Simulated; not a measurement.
Coupled-cluster diagnostics for V₄O₃.

Geometry of the singlet (PBE-D4/def2-SVP):

```xyz
7

V     1.499   -0.207   -0.593
V     0.723    0.747    1.250
V    -0.562    0.839   -0.787
V    -0.468   -1.089    0.483
O    -1.815   -0.441   -0.536
O    -0.285    2.038    0.496
O     0.908   -1.887   -0.312
```

Correlated methods freeze 23 core orbitals; core or outer-core shells of V are correlated, in sets that lack core-valence functions. No other spin state of charge 0 was run. The geometry of the singlet was relaxed on an unsound state (restricted singlet, unstable towards broken spin symmetry at other levels and untested here). Another isomer (singlet) lies 0.04 eV lower at PBE-D4/def2-TZVP; other spin states weren't run for this one.

(1) Estimate the CCSD(T) correlation energy, the shares of MP2 and (T), T1 and the reference's ⟨S²⟩ for: charge 0, singlet, own geometry in def2-SVP; and the rough time on 4 threads of Arm Neoverse V2 on a shared host.

## Answers

(1) 
| state | basis | correlation (eV) | MP2 share (%) | (T) share (%) | T1 | ⟨S²⟩ (pure) | wall time | remarks |
| --- | --- | --- | --- | --- | --- | --- | --- | --- |
| charge 0, singlet, own geometry | def2-SVP | -65.525 | 82.1 | 14.1 | 0.152 | 0.00 (0.00) | 6.8 min | flagged by the program, large T1 (0.152), restricted SCF unstable |
Customary marks for T1 are 0.02 (closed shells), 0.045 (open shells) and about 0.05 (3d metals). T1 exceeds 0.02 in 1 of 1 rows and 0.045 in 1; the higher it lies, the less the single-reference result can be trusted.
